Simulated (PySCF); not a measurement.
Can point charges reproduce the dipole moment of `Fc1ccccc1Cl`?

Coordinates (GFN2-xTB, Å) and charges (e) from the PBE0/pcSseg-1 density (PySCF):

| atom | x | y | z | Mulliken | IAO | Hirshfeld | ESP-fitted |
| --- | --- | --- | --- | --- | --- | --- | --- |
| F1 | 1.159 | -2.394 | 0.198 | -0.2660 | -0.2575 | -0.0779 | -0.2265 |
| C2 | 0.558 | -1.196 | 0.097 | +0.4724 | +0.2856 | +0.0800 | +0.5601 |
| C3 | -0.823 | -1.141 | 0.043 | -0.1459 | -0.1854 | -0.0607 | -0.4276 |
| C4 | -1.449 | 0.088 | -0.061 | -0.0558 | -0.1445 | -0.0419 | -0.0025 |
| C5 | -0.694 | 1.248 | -0.111 | -0.0805 | -0.1566 | -0.0483 | -0.3129 |
| C6 | 0.687 | 1.189 | -0.056 | +0.0509 | -0.1516 | -0.0527 | +0.0733 |
| C7 | 1.326 | -0.038 | 0.049 | -0.3507 | -0.0537 | -0.0033 | -0.2868 |
| Cl8 | 3.048 | -0.129 | 0.120 | -0.0437 | -0.0080 | -0.0263 | -0.0232 |
| H9 | -1.384 | -2.061 | 0.084 | +0.1156 | +0.1750 | +0.0609 | +0.2107 |
| H10 | -2.526 | 0.137 | -0.103 | +0.1003 | +0.1628 | +0.0576 | +0.1388 |
| H11 | -1.182 | 2.207 | -0.193 | +0.1010 | +0.1617 | +0.0563 | +0.1764 |
| H12 | 1.280 | 2.089 | -0.094 | +0.1023 | +0.1722 | +0.0563 | +0.1202 |

Question: Form Σ q r in debye for every column and set it beside the full dipole.

Answer: The full density gives (-2.21, 1.38, -0.17) D, 2.62 D in size; dipole vectors point from the negative to the positive end.

```tsv
scheme	μx	μy	μz	size (D)	share of the full size (%)	angle to the full dipole (°)
Mulliken	-3.62	2.04	-0.27	4.16	159	3
IAO	-2.37	2.30	-0.24	3.31	127	12
Hirshfeld	-1.18	0.77	-0.09	1.42	54	1
ESP-fitted	-2.28	1.42	-0.18	2.69	103	0
```

Question: Which set comes closest?

Answer: Length of the difference vector: ESP-fitted 0.08 D, IAO 0.94 D, Hirshfeld 1.20 D, Mulliken 1.55 D. Closest: ESP-fitted. The schemes that divide the density aren't constrained to reproduce the dipole.

Question: What is left for the Hirshfeld atoms' own dipoles?

Answer: The shares of the density sum to the whole, so what Σ q r misses lies in dipoles about the nuclei. The atomic dipoles sum to (-2.21, 1.38, -0.17) − (-1.18, 0.77, -0.09) = (-1.03, 0.61, -0.08) D, 1.20 D in size.

Question: With the origin at the mean of the coordinates, (0.000, 0.000, -0.002) Å, which are the largest single terms, by size, of the Hirshfeld dipole along the direction of the full one?

Answer: F1 +0.85, H10 +0.61, H11 +0.59, C2 -0.43, Cl8 +0.34 D; all 12 atoms together +1.42 D. The single terms depend on the origin, their sum doesn't.

Question: Give the size of the full dipole in other units.

Answer: 2.62 D = 1.029 au = 0.545 e·Å = 8.73 × 10⁻³⁰ C·m.

Isolated species at its GFN2-xTB geometry, gas phase.

The PBE0/pcSseg-1 NMR shielding run behind this (12 atoms in its input) took 21 s (wall time) on one thread of Intel Xeon at 2.3 GHz, with a peak memory of 0.98 GiB. The host was shared with other jobs, which can slow a run.
